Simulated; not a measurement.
A set of 12 reactions (ligand exchange), with CCSD(T)/CBS values in kJ/mol:

```
                                                                             reaction      ΔE
                                    `N[CH2][SnH3]` + `O=CO` → `O=C[O][SnH3]` + CH₃NH₂   -77.3
                                    `C[SiH2]F` + `N[SiH2]S` → `N[SiH2]S[SiH2]F` + CH₄   -75.6
`C[CH]([SiH3])[AlH][AlH2]` + `[NH2][GeH3]` → `[SiH3][NH][GeH3]` + `C[CH2][AlH][AlH2]`   -47.1
   `CS[SiH2]O[SiH3]` + `[OH][Al]([OH])[Cl]` → `[OH][Al]([Cl])[O][SiH3]` + `CS[SiH2]O`    -3.0
                       `C=[C]([GaH2])[InH2]` + `OBF` → `FB[O][InH2]` + `C=[CH][GaH2]`   -77.1
                 `N[SiH](F)[SiH2]O` + `[OH][SbH2]` → `N[SiH](F)[O][SbH2]` + `O[SiH3]`  -153.6
                                              `N[SiH](O)F` + PH₃ → `N[SiH](F)P` + H₂O    93.2
                            `C[SiH2]F` + `CN[SiH](O)O` → `CN([SiH2]F)[SiH](O)O` + CH₄   -74.0
                                          `CBOC=[Se]` + `BNC` → `BN(C)BC` + `OC=[Se]`    30.6
                      `N[SiH2]C(F)[SiH3]` + `NC(=O)S` → `O=C(S)N[SiH3]` + `N[SiH2]CF`   -64.9
                                        `S[CH2][ZnH]` + CH₃NH₂ → `C[NH][ZnH]` + CH₃SH   -31.7
                `B[CH2][AlH2]` + `OB[SiH2][AlH2]` → `BOB[SiH2][AlH2]` + `[CH3][AlH2]`   -71.3
```

Calculated with an electronic-structure code (gas phase, PBE0-D4/def2-TZVP geometries, no zero-point term in ΔE). CCSD(T)/CBS adds triple-zeta CCSD(T) − MP2 to the extrapolated MP2 energy (def2 sets, frozen cores). This one scheme is used for every species. DFT in def2-TZVPP. B3LYP here is the variant with VWN-RPA as its local correlation; programs differ in this. def2 core potentials past Kr. For Ga, Ge, In, Sb, Se, Sn outer-core shells are correlated without core-valence functions, which leaves a few kJ/mol of doubt a bond. Scalar relativity is left out up to krypton. Each species was taken in one conformer, which may not be the lowest.

Question: Give the mean, mean absolute and largest difference (level minus CCSD(T)/CBS, kJ/mol) for: PBE-D4, B3LYP-D4, ωB97X-V, ωB97M-V, PBE, r2SCAN, PBE0, B3LYP, SCS-MP2/def2-TZVPP, CCSD(T)/def2-TZVPP, HF/def2-QZVPP, MP2/def2-QZVPP, SCS-MP2/def2-QZVPP, MP2/CBS(def2). (An estimate is asked.)

Answer: Computed: 
```json
{"level": "PBE-D4", "mean": "4.6", "mean absolute": "8.0", "largest": "30.6"}
{"level": "B3LYP-D4", "mean": "0.0", "mean absolute": "2.9", "largest": "-11.2"}
{"level": "ωB97X-V", "mean": "0.7", "mean absolute": "2.1", "largest": "5.9"}
{"level": "ωB97M-V", "mean": "1.0", "mean absolute": "1.5", "largest": "4.8"}
{"level": "PBE", "mean": "5.2", "mean absolute": "7.8", "largest": "32.5"}
{"level": "r2SCAN", "mean": "0.5", "mean absolute": "3.1", "largest": "6.9"}
{"level": "PBE0", "mean": "4.2", "mean absolute": "6.0", "largest": "20.4"}
{"level": "B3LYP", "mean": "0.9", "mean absolute": "5.9", "largest": "-12.2"}
{"level": "SCS-MP2/def2-TZVPP", "mean": "-1.2", "mean absolute": "4.0", "largest": "-11.1"}
{"level": "CCSD(T)/def2-TZVPP", "mean": "0.9", "mean absolute": "2.2", "largest": "5.9"}
{"level": "HF/def2-QZVPP", "mean": "-4.4", "mean absolute": "13.1", "largest": "28.3"}
{"level": "MP2/def2-QZVPP", "mean": "-1.2", "mean absolute": "3.2", "largest": "-8.7"}
{"level": "SCS-MP2/def2-QZVPP", "mean": "-2.0", "mean absolute": "3.3", "largest": "-10.1"}
{"level": "MP2/CBS(def2)", "mean": "-1.2", "mean absolute": "2.6", "largest": "-7.1"}
```

The largest T1 diagnostic in the set is 0.017, for `CBOC=[Se]` (customary mark 0.02).

CCSD(T)/CBS is a level of theory with its own doubt, and the functionals carry their triple-zeta basis error, so these figures describe this set and don't rank the functionals.

Wall-clock times of runs on species here (3 to 15 atoms): PBE-D4/def2-TZVPP single point (45 runs), 0.25 to 9.5 s each on 2 to 4 threads, plus one NVIDIA H100 GPU for one of the runs; B3LYP-D4/def2-TZVPP single point (45 runs), 0.25 to 12 s each on 2 to 4 threads, plus one NVIDIA H100 GPU for one of the runs; wB97X-V/def2-TZVPP single point (45 runs), 0.5 to 22 s each on 2 to 4 threads, plus one NVIDIA H100 GPU for one of the runs; CCSD(T)/def2-QZVPP single point (9 runs), 1.4 s to 8 min each on 2 to 4 threads, plus one NVIDIA H100 GPU for 2 of the runs; PBE0-D4/def2-TZVP relaxation (45 runs), 0.8 s to 3.6 min each on 2 to 4 threads, plus one NVIDIA H100 GPU for one of the runs; PBE0-D4/def2-TZVP vibrational analysis (36 runs), 0.8 s to 6.4 min each on 2 to 4 threads. They ran on various AMD EPYC, Arm Neoverse and Intel Xeon processors (where recorded). Some hosts and some GPUs were shared, and the program was a development build.
